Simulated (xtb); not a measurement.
xtb input (GFN2-xTB):

```bash
xtb mol.xyz --gfn 2 --ohess tight --chrg 0 --uhf 2
```
mol.xyz:
```
2

O     -0.02186926    -0.00552510    -0.89168955
O     -0.02369188     0.01040222     0.90257715
```

End of the output:

```
           -------------------------------------------------
          | TOTAL ENERGY               -7.904118325333 Eh   |
          | TOTAL ENTHALPY             -7.897100014508 Eh   |
          | TOTAL FREE ENERGY          -7.919334784426 Eh   |
          | GRADIENT NORM               0.000034355833 Eh/α |
          | HOMO-LUMO GAP              15.427100060568 eV   |
           -------------------------------------------------
Note: The following floating-point exceptions are signalling: IEEE_INVALID_FLAG IEEE_UNDERFLOW_FLAG IEEE_DENORMAL
normal termination of xtb

------------------------------------------------------------------------
------------------------------------------------------------------------
 total:
 SCF:
 ANC optimizer:
 analytical hessian:
```
